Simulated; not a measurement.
Input:
A basis named .json is the Basis Set Exchange file of that set.

Input:
```yaml
crystal:
  periodic: [false, false, false]
  atoms:
    - {symbol: Al, position_ang: [-0.00000000, -0.00000000, -0.58860116]}
    - {symbol: O, position_ang: [-0.00000000, -0.00000000, -2.18527441]}
    - {symbol: Cl, position_ang: [0.00000000, 0.00000000, 1.47847120]}
basis:
  gaussian:
    orbitals: aug-cc-pV_D+d_Z.json
total_charge: -1
magnetization: {spin_polarized: true, initial_magnetization: 1}
correlation: {method: ccsd_t, electrons: outside_noble_gas}
```

Task: What final total energy does it print?

Result: -776.82071 Eh (CCSD(T)/aug-cc-pV(D+d)Z). The basis has 87 functions.

This state (charge -1, doublet) is run at the relaxed geometry of the species with charge 0 and multiplicity 1.
